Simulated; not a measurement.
Input (PBE/def2-TZVP):

Input:
```yaml
crystal:
  periodic: [false, false, false]
  atoms:
    - {symbol: Sn, position_ang: [-0.02231820, 0.02218151, -0.01021587]}
    - {symbol: H, position_ang: [0.26167273, -1.13672385, -1.25421430]}
    - {symbol: H, position_ang: [-0.60513251, -0.78890477, 1.39467242]}
    - {symbol: H, position_ang: [1.45936983, 0.81655287, 0.37033548]}
basis:
  gaussian:
    orbitals: def2-TZVP
hamiltonian:
  xc: {name: PBE}
magnetization: {spin_polarized: true, initial_magnetization: 1}
relax: {f_tol: 0.003, max_steps: 100}
```

Output:

```
Functional definition: PBE
integrals: 0.01 GiB planned
520 factors; their error is unknown
mean field: 0.16 GiB planned
mean field evaluation 1: about -5877.5250 eV, gradient 1.1e1 eV
mean field evaluation 2: about -5877.8389 eV, gradient 1.0e1 eV
mean field evaluation 4: about -5878.4000 eV, gradient 2.2e-1 eV
mean field evaluation 8: about -5878.3965 eV, gradient 9.5e-3 eV
mean field -5878.39647472 eV, -216.0270859258 hartree, gradient 2.9e-5 eV, S^2 0.751204; 0 other end points of the search recorded, 0 dependent functions left out
the calculation of the forces begins
reference -5878.39652192 eV, -216.0270876602 hartree; 13, 12 occupied and 55, 56 virtual orbitals, 520 factors
relax step   1: F+E_penalty+E_count = -5878.39647472 eV  Δ(F+E_penalty+E_count) = +0.000e0 eV  max|allowed force component| = 8.109e-2 eV/Å  Δτ_max = 0.0000 Å  (26 SCF iters, accepted)
these checks for a lower state are left out or cut short: starts, cluster_reference, orbital_swaps, neighbouring_geometries, increment
integrals: 0.01 GiB planned
520 factors; their error is unknown
mean field: 0.16 GiB planned
mean field evaluation 16: about -5878.4011 eV, gradient 8.1e-1 eV
mean field -5878.39718130 eV, -216.0271118919 hartree, gradient 2.4e-5 eV, S^2 0.751192; 0 other end points of the search recorded, 0 dependent functions left out
the calculation of the forces begins
reference -5878.39722846 eV, -216.0271136251 hartree; 13, 12 occupied and 55, 56 virtual orbitals, 520 factors
relax step   2: F+E_penalty+E_count = -5878.39718130 eV  Δ(F+E_penalty+E_count) = -7.066e-4 eV  max|allowed force component| = 4.801e-2 eV/Å  Δτ_max = 0.0170 Å  (27 SCF iters, accepted)
these checks for a lower state are left out or cut short: starts, cluster_reference, orbital_swaps, neighbouring_geometries, increment
integrals: 0.01 GiB planned
520 factors; their error is unknown
mean field: 0.16 GiB planned
mean field -5878.39778542 eV, -216.0271340931 hartree, gradient 2.6e-5 eV, S^2 0.751194; 0 other end points of the search recorded, 0 dependent functions left out
the calculation of the forces begins
reference -5878.39783260 eV, -216.0271358268 hartree; 13, 12 occupied and 55, 56 virtual orbitals, 520 factors
relax step   3: F+E_penalty+E_count = -5878.39778542 eV  Δ(F+E_penalty+E_count) = -6.041e-4 eV  max|allowed force component| = 3.718e-3 eV/Å  Δτ_max = 0.0076 Å  (27 SCF iters, accepted)
these checks for a lower state are left out or cut short: starts, cluster_reference, orbital_swaps, neighbouring_geometries, increment
integrals: 0.01 GiB planned
520 factors; their error is unknown
mean field: 0.16 GiB planned
mean field evaluation 32: about -5878.4024 eV, gradient 5.3e-2 eV
mean field -5878.39778769 eV, -216.0271341764 hartree, gradient 4.0e-5 eV, S^2 0.751194; 0 other end points of the search recorded, 0 dependent functions left out
the calculation of the forces begins
reference -5878.39783486 eV, -216.0271359100 hartree; 13, 12 occupied and 55, 56 virtual orbitals, 520 factors
relax step   4: F+E_penalty+E_count = -5878.39778769 eV  Δ(F+E_penalty+E_count) = -2.267e-6 eV  max|allowed force component| = 8.978e-4 eV/Å  Δτ_max = 0.0005 Å  (19 SCF iters, accepted)
integrals: 0.01 GiB planned
520 factors; their error is unknown
mean field: 0.16 GiB planned
mean field -5878.39778769 eV, -216.0271341764 hartree, gradient 4.0e-5 eV, S^2 0.751194; 1 other end points of the search recorded, 0 dependent functions left out
the calculation of the forces begins
reference -5878.39783486 eV, -216.0271359100 hartree; 13, 12 occupied and 55, 56 virtual orbitals, 520 factors
Total energy: -5878.39783486 eV, -216.0271359100 hartree
Atom 0 at    -0.021177     0.021051    -0.009699 Å, force    -0.000898     0.000891    -0.000409 eV/Å
Atom 1 at     0.260645    -1.140803    -1.262649 Å, force     0.000266    -0.000531    -0.000298 eV/Å
Atom 2 at    -0.611173    -0.790958     1.401594 Å, force     0.000001    -0.000424     0.000509 eV/Å
Atom 3 at     1.465296     0.823814     0.371332 Å, force     0.000631     0.000065     0.000198 eV/Å
Dipole moment:    -0.045462     0.045187    -0.020814 e Å
```
